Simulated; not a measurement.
Pb4+, configuration [Xe] 4f14 5d10.

Calculated with a radial shooting solver on a logarithmic mesh with Libxc functionals: scalar-relativistic Kohn-Sham, PBEsol, spin-unpolarised, spherical densities, finite nucleus; Fermi nuclear charge, rms radius 5.5012 fm.

Energy parts (hartree):
total: -20866.9796
kinetic: 23565.8182
electron-nucleus: -51970.7568
Hartree: 7917.5635
exchange-correlation: -379.6046

Orbitals (lengths in bohr, moments of r in powers of bohr; <r^-3> diverges for s and p1/2):
[
 {"orbital": "1s", "occ.": "2", "eigenvalue (hartree)": "-3237.092", "<r^2>": "0.0003576", "<r>": "0.01606", "<r^-3>": "-"},
 {"orbital": "2s", "occ.": "2", "eigenvalue (hartree)": "-580.3124", "<r^2>": "0.005425", "<r>": "0.06763", "<r^-3>": "-"},
 {"orbital": "2p", "occ.": "6", "eigenvalue (hartree)": "-498.2815", "<r^2>": "0.004619", "<r>": "0.06144", "<r^-3>": "29540"},
 {"orbital": "3s", "occ.": "2", "eigenvalue (hartree)": "-140.4626", "<r^2>": "0.03489", "<r>": "0.1746", "<r^-3>": "-"},
 {"orbital": "3p", "occ.": "6", "eigenvalue (hartree)": "-116.9276", "<r^2>": "0.03613", "<r>": "0.1765", "<r^-3>": "6852"},
 {"orbital": "3d", "occ.": "10", "eigenvalue (hartree)": "-92.84839", "<r^2>": "0.02993", "<r>": "0.1600", "<r^-3>": "832.5"},
 {"orbital": "4s", "occ.": "2", "eigenvalue (hartree)": "-32.96560", "<r^2>": "0.1667", "<r>": "0.3844", "<r^-3>": "-"},
 {"orbital": "4p", "occ.": "6", "eigenvalue (hartree)": "-25.24770", "<r^2>": "0.1910", "<r>": "0.4101", "<r^-3>": "1686"},
 {"orbital": "4d", "occ.": "10", "eigenvalue (hartree)": "-16.29616", "<r^2>": "0.2144", "<r>": "0.4310", "<r^-3>": "181.1"},
 {"orbital": "5s", "occ.": "2", "eigenvalue (hartree)": "-6.81307", "<r^2>": "0.8151", "<r>": "0.8530", "<r^-3>": "-"},
 {"orbital": "4f", "occ.": "14", "eigenvalue (hartree)": "-6.41078", "<r^2>": "0.2466", "<r>": "0.4538", "<r^-3>": "36.73"},
 {"orbital": "5p", "occ.": "6", "eigenvalue (hartree)": "-4.67002", "<r^2>": "1.070", "<r>": "0.9743", "<r^-3>": "315.0"},
 {"orbital": "5d", "occ.": "10", "eigenvalue (hartree)": "-2.26711", "<r^2>": "1.819", "<r>": "1.259", "<r^-3>": "22.37"}
]

The highest occupied level is 5d at -61.691 eV. For comparison, the ionisation energy in NIST's Atomic Spectra Database is 68.8 eV (semi-empirical). In exact Kohn-Sham theory the highest level is minus the ionisation energy, but local and semilocal functionals leave it too shallow, through self-interaction and a potential that decays too fast; potentials with the right tail come closer. The electron density at the nucleus is 2.951e+06 e/bohr^3 (large components only).

Beside tabulated values, note that scalar-relativistic runs lack spin-orbit coupling.

The calculation behind this took 0.17 s of wall time on one thread (processor not recorded).
